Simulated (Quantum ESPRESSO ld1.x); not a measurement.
Values are calculated unless marked as measured or tabulated.
Cm I, configuration [Rn] 5f8 6d1 7s1 (not the ground configuration). Code: ld1.x of Quantum ESPRESSO 7.5. Model: scalar-relativistic Kohn-Sham, relativistic LDA (MacDonald-Vosko exchange, VWN5 correlation), spin-unpolarised, spherical densities, point nucleus.

Radial electron density D(r) = 4 pi r^2 rho(r):

r (bohr),D(r) (e/bohr)
0.002652,80.44
0.003112,92.34
0.003682,105.0
0.004321,116.5
0.00507,126.6
0.005998,134.7
0.007039,139.2
0.00826,140.0
0.009771,137.0
0.01147,131.5
0.01346,125.7
0.01592,122.4
0.01868,125.1
0.02192,135.5
0.02593,153.6
0.03043,173.0
0.03571,187.3
0.04224,189.8
0.04957,178.9
0.05817,162.0
0.06881,151.4
0.08075,157.4
0.09477,174.4
0.1112,185.1
0.1316,172.8
0.1544,143.2
0.1812,119.5
0.2143,119.6
0.2515,133.0
0.2951,132.9
0.3491,106.6
0.4097,72.99
0.4808,51.88
0.5687,45.81
0.6674,43.58
0.7832,36.99
0.9265,27.43
1.087,20.10
1.276,15.28
1.509,11.40
1.771,7.956
2.079,4.970
2.459,2.755
2.885,1.542
3.386,0.9242
3.974,0.6004
4.7,0.3837
5.516,0.2312
6.473,0.1230
7.657,0.05455
8.986,0.02184
10.54,0.007674
12.47,0.002215
14.64,0.0005764

D(r) has 4 maxima, at r = 0.00787, 0.0399, 0.112, 0.272 bohr, and minima at 0.0162, 0.0705, 0.196 bohr, inside which lie 1.83, 10.79, 30.20 electrons.

The run behind this needed 1.8 s of wall time on one thread (processor not recorded).
